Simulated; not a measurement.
The numbers below are computed, except where a source is named.
All-electron atom: Sc in [Ar] 3d1 4s2.

Code: a radial shooting solver on a logarithmic mesh with Libxc functionals. Model: Dirac Kohn-Sham, LDA (Slater exchange, Perdew-Wang correlation), spin-unpolarised, spherical densities, finite nucleus; open shells are shared between the two j in proportion to 2j + 1; Fermi nuclear charge, rms radius 3.5459 fm.

Energy parts (eV):
total: -20743.912
kinetic: 20913.678
electron-nucleus: -49352.859
Hartree: 8705.074
exchange-correlation: -1009.805

Orbitals (lengths in bohr, moments of r in powers of bohr; <r^-3> diverges for s and p1/2; r(90%) holds 90 % of the orbital's charge):
orbital,occ.,eigenvalue (eV),r(90%),<r^-3>,<r^4>
1s1/2,2,-4384.450,0.131,-,0.0001336
2s1/2,2,-472.8572,0.536,-,0.03491
2p1/2,2,-391.0174,0.505,-,0.02802
2p3/2,4,-386.3885,0.509,219.5,0.02885
3s1/2,2,-54.7057,1.62,-,2.937
3p1/2,2,-33.9066,1.80,-,4.575
3p3/2,4,-33.3903,1.82,24.63,4.708
3d3/2,0.4,-3.4456,3.34,1.396,66.22
3d5/2,0.6,-3.4149,3.36,1.380,67.27
4s1/2,2,-4.2922,5.55,-,404.8

The highest occupied level is 3d5/2 at -3.415 eV. The electron density at the nucleus is 7213 e/bohr^3. Summed over all electrons, <r^2> = 49.42 bohr^2, which gives a Langevin (diamagnetic) susceptibility term of -39.1 x 10^-6 cm^3/mol.

Time and hardware: the calculation behind this took 4.8 s (wall time) on one thread (processor not recorded).
